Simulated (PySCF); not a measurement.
# Finite-field polarisability of Al- (aluminium, charge -1)

[Ne] 3s2 3p2, high-spin 3P determinant. Computed with PySCF 2.14 in aug-cc-pV(D+d)Z (5s4p3d, 32 functions), with no relativity, point nucleus. Frozen: [Ne]. Energy changes in a uniform field (μhartree):

```tsv
axis	F (au)	HF	MP2	CCSD	CCSD(T)
x	0.0014	-103.219	-91.782	-95.758	-95.630
x	0.0028	-412.742	-367.235	-382.962	-382.448
y	0.00084	-100.821	-90.828	-93.820	-93.813
y	0.00168	-404.904	-363.377	-375.809	-375.646
```

By symmetry the remaining axis equals y.

Question: Derive α along x at CCSD(T) from the two fields.

Answer: With ΔE = −αF²/2 − γF⁴/24, α = −(16 ΔE(F) − ΔE(2F))/(6F²) = 97.59 bohr³.

Question: And the mean polarisability at each level?

Answer: The components xx, yy, zz at CCSD(T) are 97.59, 265.8, 265.8, the third axis being equal by symmetry to one of the two computed. Means: HF 225.4, MP2 202.8, CCSD 209.8, CCSD(T) 209.7 bohr³.

The polarisability of an anion needs two sets of diffuse s and p functions; this basis lacks them, so these values show the method and not the converged property.
